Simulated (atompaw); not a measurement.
**phosphorus (P) PAW (atompaw): all-electron and pseudo phase curves**

* Element: phosphorus
* Generator: atompaw 4.2.0.5
* Type: PAW
* Functional: LDA (PW92)
* Relativity: scalar-relativistic
* Frozen core: [Ne]
* Valence charge: 5
* Reference configuration: 3s1.75 3p3.25
* Partial waves: 3s (bound): rc 1.60 bohr; 3s channel at 0.15 Ry: rc 1.60 bohr; 3p (bound): rc 1.60 bohr; 3p channel at 0.05 Ry: rc 1.25 bohr; 3d channel at 0.25 Ry: rc 1.50 bohr; 3d channel at 2.95 Ry: rc 1.60 bohr
* Local potential: ultrasoft scheme with l = 3 at -0.5 Ry, radius 1.55 bohr
* Core correction: smooth core density matched at 1.50 bohr
* Augmentation charge: gaussian compensation charge, radius 1.25 bohr; PAW radius 1.60 bohr; waves and projectors: custom rrkj gramschmidtortho

The phase is arctan(r·u′/u) with u = r·R(r), unwrapped; energies in Ry, scanned from -3 to 5 Ry. A pole is an energy at which the radial function vanishes at the test radius. The pseudo phase is shifted by a multiple of π to meet the all-electron one at the reference energy, and phase errors are pseudo minus all-electron; the curves can meet again beyond the range given. Levels narrower than the energy grid can be missing from the lists of poles.

| channel | radius (bohr) | reference energy (Ry) | poles, all-electron | poles, pseudo | unbroken range about the reference energy with phases within 0.05 rad | phase error 1 Ry above the reference energy (rad) |
| --- | --- | --- | --- | --- | --- | --- |
| s | 1.61 | -1.04 | 4.17 | 4.12 | the whole range | -0.000 |
| p | 1.61 | -0.42 | none | 4.96 | the whole range | +0.000 |
| d | 1.61 | 0.25 | none | none | the whole range | +0.000 |

Phases in the d channel:

| E (Ry) | all-electron | pseudo |
| --- | --- | --- |
| -3.00 | 1.228 | 1.228 |
| -2.76 | 1.215 | 1.215 |
| -2.52 | 1.201 | 1.202 |
| -2.28 | 1.186 | 1.186 |
| -2.04 | 1.169 | 1.169 |
| -1.80 | 1.149 | 1.149 |
| -1.56 | 1.127 | 1.127 |
| -1.32 | 1.101 | 1.101 |
| -1.08 | 1.071 | 1.071 |
| -0.84 | 1.036 | 1.036 |
| -0.60 | 0.994 | 0.994 |
| -0.36 | 0.943 | 0.943 |
| -0.12 | 0.880 | 0.880 |
| 0.12 | 0.801 | 0.801 |
| 0.36 | 0.700 | 0.700 |
| 0.60 | 0.568 | 0.568 |
| 0.84 | 0.398 | 0.398 |
| 1.08 | 0.182 | 0.182 |
| 1.32 | -0.073 | -0.073 |
| 1.56 | -0.342 | -0.342 |
| 1.80 | -0.589 | -0.589 |
| 2.04 | -0.793 | -0.793 |
| 2.28 | -0.954 | -0.954 |
| 2.52 | -1.078 | -1.078 |
| 2.76 | -1.174 | -1.174 |
| 3.00 | -1.250 | -1.250 |
| 3.24 | -1.311 | -1.311 |
| 3.48 | -1.361 | -1.361 |
| 3.72 | -1.403 | -1.403 |
| 3.96 | -1.439 | -1.439 |
| 4.20 | -1.470 | -1.470 |
| 4.44 | -1.498 | -1.498 |
| 4.68 | -1.523 | -1.522 |
| 4.92 | -1.545 | -1.545 |

Cost: the atompaw run behind this took 1.2 s of wall time on one thread (processor not recorded).
